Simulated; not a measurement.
Someone proposes this structure and relaxes it. Si(Me)2(NMe2)2, ligands placed rigidly round Si4: trigonal monopyramidal.

```xyz
27

C      0.3989    -0.6935     1.7722
N      0.1704     0.4613     0.9455
C      0.2860     1.6916     1.6880
Si     0.1704     0.4613    -0.7817
C      2.0799     0.4613    -0.7817
C     -0.7812     2.1096    -0.7817
N     -0.6981    -1.0430    -0.7817
C     -1.8471    -1.2333    -1.6337
C     -0.1333    -2.2960    -0.3464
H      1.4038    -0.6811     2.2154
H     -0.3261    -0.7170     2.5940
H      0.2883    -1.5995     1.1861
H     -0.4332     1.7030     2.5141
H      1.2912     1.8110     2.1109
H      0.0839     2.5345     1.0350
H      2.4928    -0.2189    -1.5191
H      2.4817     0.1867     0.1889
H      2.4520     1.4553    -1.0124
H     -0.7507     2.6004     0.1852
H     -0.3756     2.7994    -1.5144
H     -1.8236     1.9452    -1.0346
H     -1.5952    -1.8059    -2.5342
H     -2.6285    -1.7773    -1.0941
H     -2.2399    -0.2675    -1.9366
H      0.2327    -2.8925    -1.1917
H      0.6946    -2.1112     0.3310
H     -0.8938    -2.8839     0.1779
```
Charge 0, spin multiplicity 1.

Q: Where does a relaxation with B3LYP (VWN5)/def2-SVP, restricted take it?

A: After 30 energy evaluations the energy has fallen by 106.1 kcal/mol and the intended bonds are there, in a shape that is tetrahedral. The end point (C2): minimum.

Final distances Si4–N2 1.754 Å, Si4–C5 1.891 Å, Si4–C6 1.891 Å, Si4–N7 1.754 Å; angles at Si4 107, 108, 108, 108, 113, 113°.

Bonds are judged by distance (1.2 times the sum of covalent radii, 1.32 for bridging hydrogen, 1.5 where pieces are held stiffly; atoms across a flat four-ring of two O, N, S or halogen bridges, and doubly bridged s-block atoms, are not joined).
